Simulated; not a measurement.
The numbers below are computed, except where a source is named.
All-electron atom: the berkelium ion Bk3+ in [Rn] 5f(up 6.5, down 1.5) (fractional occupations, a model configuration).

Level of theory: scalar-relativistic Kohn-Sham, PBE, spin-polarised, spherical densities, point nucleus (a radial shooting solver on a logarithmic mesh with Libxc functionals).

Energy parts (eV):
total: -872832.26
kinetic: 1054339.67
electron-nucleus: -2232571.31
Hartree: 319534.17
exchange-correlation: -14134.79

Orbitals (lengths in bohr, moments of r in powers of bohr; <r^-3> diverges for s and p1/2; r(max) is where P^2 peaks):
[
 {"orbital": "1s down", "occ.": "1", "eigenvalue (eV)": "-132401.2", "<r>": "0.01257", "r(max)": "0.007334", "<r^-3>": "-"},
 {"orbital": "1s up", "occ.": "1", "eigenvalue (eV)": "-132401.2", "<r>": "0.01257", "r(max)": "0.007334", "<r^-3>": "-"},
 {"orbital": "2s up", "occ.": "1", "eigenvalue (eV)": "-25292.54", "<r>": "0.05275", "r(max)": "0.04435", "<r^-3>": "-"},
 {"orbital": "2s down", "occ.": "1", "eigenvalue (eV)": "-25292.52", "<r>": "0.05275", "r(max)": "0.04435", "<r^-3>": "-"},
 {"orbital": "2p up", "occ.": "3", "eigenvalue (eV)": "-20568.12", "<r>": "0.05000", "r(max)": "0.03857", "<r^-3>": "59770"},
 {"orbital": "2p down", "occ.": "3", "eigenvalue (eV)": "-20568.10", "<r>": "0.05000", "r(max)": "0.03857", "<r^-3>": "59770"},
 {"orbital": "3s up", "occ.": "1", "eigenvalue (eV)": "-6514.590", "<r>": "0.1363", "r(max)": "0.1260", "<r^-3>": "-"},
 {"orbital": "3s down", "occ.": "1", "eigenvalue (eV)": "-6513.955", "<r>": "0.1363", "r(max)": "0.1260", "<r^-3>": "-"},
 {"orbital": "3p up", "occ.": "3", "eigenvalue (eV)": "-5220.878", "<r>": "0.1420", "r(max)": "0.1303", "<r^-3>": "14810"},
 {"orbital": "3p down", "occ.": "3", "eigenvalue (eV)": "-5220.205", "<r>": "0.1419", "r(max)": "0.1303", "<r^-3>": "14810"},
 {"orbital": "3d up", "occ.": "5", "eigenvalue (eV)": "-4197.195", "<r>": "0.1295", "r(max)": "0.1068", "<r^-3>": "1561"},
 {"orbital": "3d down", "occ.": "5", "eigenvalue (eV)": "-4196.667", "<r>": "0.1295", "r(max)": "0.1068", "<r^-3>": "1561"},
 {"orbital": "4s up", "occ.": "1", "eigenvalue (eV)": "-1731.674", "<r>": "0.2935", "r(max)": "0.2799", "<r^-3>": "-"},
 {"orbital": "4s down", "occ.": "1", "eigenvalue (eV)": "-1731.269", "<r>": "0.2935", "r(max)": "0.2800", "<r^-3>": "-"},
 {"orbital": "4p up", "occ.": "3", "eigenvalue (eV)": "-1310.459", "<r>": "0.3188", "r(max)": "0.3021", "<r^-3>": "4005"},
 {"orbital": "4p down", "occ.": "3", "eigenvalue (eV)": "-1310.127", "<r>": "0.3188", "r(max)": "0.3021", "<r^-3>": "4004"},
 {"orbital": "4d up", "occ.": "5", "eigenvalue (eV)": "-920.9298", "<r>": "0.3298", "r(max)": "0.3047", "<r^-3>": "389.0"},
 {"orbital": "4d down", "occ.": "5", "eigenvalue (eV)": "-920.5590", "<r>": "0.3298", "r(max)": "0.3047", "<r^-3>": "388.9"},
 {"orbital": "4f up", "occ.": "7", "eigenvalue (eV)": "-519.6638", "<r>": "0.3215", "r(max)": "0.2619", "<r^-3>": "88.88"},
 {"orbital": "4f down", "occ.": "7", "eigenvalue (eV)": "-519.0608", "<r>": "0.3214", "r(max)": "0.2620", "<r^-3>": "88.87"},
 {"orbital": "5s up", "occ.": "1", "eigenvalue (eV)": "-415.9676", "<r>": "0.6010", "r(max)": "0.5740", "<r^-3>": "-"},
 {"orbital": "5s down", "occ.": "1", "eigenvalue (eV)": "-414.0016", "<r>": "0.5999", "r(max)": "0.5733", "<r^-3>": "-"},
 {"orbital": "5p up", "occ.": "3", "eigenvalue (eV)": "-282.8120", "<r>": "0.6800", "r(max)": "0.6412", "<r^-3>": "1002"},
 {"orbital": "5p down", "occ.": "3", "eigenvalue (eV)": "-280.2571", "<r>": "0.6785", "r(max)": "0.6401", "<r^-3>": "1010"},
 {"orbital": "5d up", "occ.": "5", "eigenvalue (eV)": "-151.9071", "<r>": "0.7885", "r(max)": "0.7178", "<r^-3>": "81.11"},
 {"orbital": "5d down", "occ.": "5", "eigenvalue (eV)": "-148.8705", "<r>": "0.7868", "r(max)": "0.7160", "<r^-3>": "81.80"},
 {"orbital": "6s up", "occ.": "1", "eigenvalue (eV)": "-83.6064", "<r>": "1.308", "r(max)": "1.203", "<r^-3>": "-"},
 {"orbital": "6s down", "occ.": "1", "eigenvalue (eV)": "-80.8378", "<r>": "1.318", "r(max)": "1.207", "<r^-3>": "-"},
 {"orbital": "6p up", "occ.": "3", "eigenvalue (eV)": "-51.4028", "<r>": "1.614", "r(max)": "1.446", "<r^-3>": "165.3"},
 {"orbital": "6p down", "occ.": "3", "eigenvalue (eV)": "-49.4011", "<r>": "1.637", "r(max)": "1.458", "<r^-3>": "157.9"},
 {"orbital": "5f up", "occ.": "6.5", "eigenvalue (eV)": "-33.0455", "<r>": "1.151", "r(max)": "0.8900", "<r^-3>": "9.561"},
 {"orbital": "5f down", "occ.": "1.5", "eigenvalue (eV)": "-30.0616", "<r>": "1.175", "r(max)": "0.8889", "<r^-3>": "9.364"}
]

The highest occupied level is 5f down at -30.062 eV. The density falls to 0.001 e/bohr^3 at r = 3.40 bohr. Spin moment in Bohr magnetons: 5. Summed over all electrons, <r^2> = 49.69 bohr^2, which gives a Langevin (diamagnetic) susceptibility term of -39.4 x 10^-6 cm^3/mol.

Cost: the run behind this took 0.42 s of wall time on one thread (processor not recorded).
